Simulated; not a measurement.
Reactions of `C[O][W](=[NH])(=[NH])[Cl]`.

Computed with an electronic-structure code on PBE0-D4/def2-TZVP structures; ΔE is electronic, products minus reactants. CBS: MP2 limit from def2 TZ/QZ plus the TZ coupled-cluster correction, frozen cores. This one scheme is used for every species. DFT in def2-TZVPP. Triplets are unrestricted, without spin–orbit coupling. def2 core potentials past Kr. For Mg, W outer-core shells are correlated without core-valence functions, which leaves a few kJ/mol of doubt a bond. Each species was taken in one conformer, which may not be the lowest.

```
                                                                                 reaction  MP2/CBS(def2) (kJ/mol)  LDA (SPW92) (kJ/mol)  ωB97X-V (kJ/mol)
                  `C[O][W](=[NH])(=[NH])[Cl]` + CH₃OH → `C[O][W](=[NH])(=[NH])[O]C` + HCl                      47                    27                29
`C[O][W](=[NH])(=[NH])[Cl]` + `[F][Mg][Cl]` → `[NH]=[W](=[NH])([Cl])[Cl]` + `C[O][Mg][F]`                      41                    60                67
    `C[O][W](=[NH])(=[NH])[Cl]` + `N[SiH2]N` → `C[SiH](N)N` + `[NH]=[W](=[NH])([OH])[Cl]`                     -98                   -92               -89
                   `C[O][W](=[NH])(=[NH])[Cl]` + H–F → `[NH]=[W](=[NH])([F])[Cl]` + CH₃OH                      -1                   -12               -20
                  `C[O][W](=[NH])(=[NH])[Cl]` + HCl → `[NH]=[W](=[NH])([Cl])[Cl]` + CH₃OH                     -37                   -16               -17
                 `C[O][W](=[NH])(=[NH])[Cl]` + CH₄ → `[CH3][W](=[NH])(=[NH])[Cl]` + CH₃OH                     112                   120               121
                  `C[O][W](=[NH])(=[NH])[Cl]` + H₂O → `[NH]=[W](=[NH])([OH])[Cl]` + CH₃OH                      17                    11                 8
                 `C[O][W](=[NH])(=[NH])[Cl]` + NH₃ → `[NH]=[W](=[NH])([NH2])[Cl]` + CH₃OH                      29                    29                31
                    `C[O][W](=[NH])(=[NH])[Cl]` + H₂O → `C[O][W](=[NH])(=[NH])[OH]` + HCl                      60                    34                34
            `C[O][W](=[NH])(=[NH])[Cl]` → `[CH2]` (triplet) + `[NH]=[W](=[NH])([OH])[Cl]`                     399                   462               403
```

(1) Give the CCSD(T)/CBS values in the same order. (An estimate is asked.)

Largest T1 diagnostic: 0.020, for `[NH]=[W](=[NH])([OH])[Cl]`.

## Answers

(1) Computed: 34, 56, -94, -8, -24, 112, 14, 28, 45, 389 kJ/mol.

Wall-clock times of runs on species here (2 to 15 atoms): PBE0-D4/def2-TZVPP single point (19 runs), 0.15 to 11 s each on 2 to 4 threads, plus one NVIDIA H100 GPU for 2 of the runs; wB97X-V/def2-TZVPP single point (19 runs), 0.4 to 12 s each on 2 to 4 threads, plus one NVIDIA H100 GPU for 2 of the runs; PBE0-D4/def2-TZVP relaxation (19 runs), 0.65 s to 2.4 min each on 2 to 4 threads, plus one NVIDIA H100 GPU for 2 of the runs; PBE0-D4/def2-TZVP vibrational analysis (18 runs), 0.8 s to 3.4 min each on 2 to 4 threads, plus one NVIDIA H100 GPU for one of the runs. They ran on various AMD EPYC and Arm Neoverse processors (where recorded). Some hosts and some GPUs were shared with other jobs. The program was a development build.
